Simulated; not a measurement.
Reaction (ligand exchange at the Si–N bond): `CO[SiH2]N[SiH2]Cl` + `CC[NH][GeH3]` → `CC[N]([GeH3])[SiH2]Cl` + `CO[SiH2]N`

Program: an electronic-structure code. Geometries: PBE0-D4/def2-TZVP. ΔE: electronic, gas phase. CBS: MP2 limit from def2 TZ/QZ plus the TZ coupled-cluster correction, frozen cores. This one scheme is used for every species. DFT in def2-TZVPP. For Ge outer-core shells are correlated without core-valence functions, which leaves a few kJ/mol of doubt a bond. Scalar relativity is left out up to krypton. One conformer a species, not always the lowest.

```
                species  ωB97M-V energy (Eh)
    `CO[SiH2]N[SiH2]Cl`          -1212.19830
         `CC[NH][GeH3]`          -2213.22951
`CC[N]([GeH3])[SiH2]Cl`          -2963.59318
            `CO[SiH2]N`           -461.83644
```

(1) Work out ΔE.

Largest T1 diagnostic among the species: 0.011.

Answers

(1) ΔE = (-2963.59318) + (-461.83644) − (-1212.19830) − (-2213.22951) = -0.00181 Eh = -0.05 eV. CCSD(T)/CBS gives -0.06 eV.

In def2-TZVPP, CCSD(T) changes the Hartree–Fock value by −0.13 eV (the triples alone add −0.02 eV) and MP2 changes it by −0.16 eV. The D4 term adds −0.07 eV with B3LYP and −0.04 eV with PBE0; it sums over pairs of atoms, weighted by their polarisabilities, and B3LYP, whose exchange is more repulsive, gets the larger term.

B3LYP here is the variant with VWN-RPA as its local correlation; programs differ in this.

Wall-clock times of runs on species here (11 to 16 atoms): PBE0-D4/def2-TZVPP single point (4 runs), 1.9 to 4.8 s each on 2 to 3 threads, plus one NVIDIA H100 GPU for 2 of the runs; PBE0-D4/def2-TZVP vibrational analysis (2 runs), 75 s to 1.8 min each on one NVIDIA H100 GPU, with 2 to 3 threads. The processor was AMD EPYC 7R13 (where recorded). Some hosts and some GPUs were shared, and the program was a development build.
